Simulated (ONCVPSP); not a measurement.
## How hard is this He ONCV potential?

- Element: helium
- Generator: ONCVPSP 4.0.1
- Type: optimised norm-conserving Vanderbilt (ONCV)
- Functional: PBE
- Relativity: scalar-relativistic
- Frozen core: none
- Valence charge: 2
- Reference configuration: 1s1 (charge +1)
- Partial waves: 1s: rc 0.60 bohr, ncon 4, nbas 7, qcut 12.9 1/bohr, 2 projectors, debl 0.6 Ha; p scattering state at 0.14 Ha: rc 0.65 bohr, ncon 3, nbas 6, qcut 10.9 1/bohr, 1 projector
- Local potential: polynomial inside 0.60 bohr (lpopt 5, dvloc0 4 Ha)
- Core correction: none

In the s channel the program set the typed energies aside and used -1.438, 0.250 Ha.

Question: For each optimised wave give the share of its norm inside rc, the residual kinetic energy above qcut (Ha) and the cutoffs (Ha) for errors of 10, 1, 0.1 and 0.01 mHa per electron.

Answer:

```csv
wave,norm inside rc,residual KE,10 mHa,1 mHa,0.1 mHa,0.01 mHa
1s,0.413,3.8e-04,47.4,72.4,174.3,329.2
s projector 2,0.072,9.8e-05,31.9,59.4,83.2,162.4
p projector 1,0.017,6.2e-06,6.2,16.8,34.7,55.2
```

The occupied waves need 72 Ha and 174 Ha for 1 and 0.1 mHa.

Timing: the ONCVPSP run behind this took 1.5 s on one thread (processor not recorded).
